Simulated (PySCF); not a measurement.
Al(F)2(Cl)(NH3) (AlClF2H3N), SMILES N.[Cl][Al]([F])[F] (of its parts, which are bonded in the computed structure), neutral, multiplicity 1. Atoms are numbered in the order given.

```xyz
8

Al     0.2652     0.2699     0.0000
F      0.8326     0.9423     1.4224
F      0.8326     0.9423    -1.4224
Cl    -0.0803    -1.8217     0.0000
N     -1.6070     1.0091     0.0000
H     -2.3011     0.2570     0.0000
H     -1.7602     1.5894    -0.8295
H     -1.7602     1.5894     0.8295
```

Coordinates come from a B3LYP-D3(BJ)/def2-SVP optimisation.

The numbers are results of C-PCM-ωB97X/def2-SVP in PySCF 2.14.0, not measurements.

The values are the electrostatic part of the solvation free energy, E(continuum) − E(gas) at the gas-phase geometry, in a cavity of scaled van der Waals radii (PySCF's table); cavitation and dispersion terms are not included. A continuum can't describe solvent molecules that bind to the metal. In vacuum the orbital gap is 13.16 eV. The dipole moment in vacuum is 6.50 D.

Computed values in water (ε = 78.36), acetonitrile (ε = 35.69), dimethylsulfoxide (ε = 46.83):
```csv
solvent,ε,ΔG(elec) (kcal/mol),dipole (D),gap (eV)
water,78.36,-18.2,7.41,14.20
acetonitrile,35.69,-17.9,7.40,14.20
dimethylsulfoxide,46.83,-18.0,7.41,14.20
```
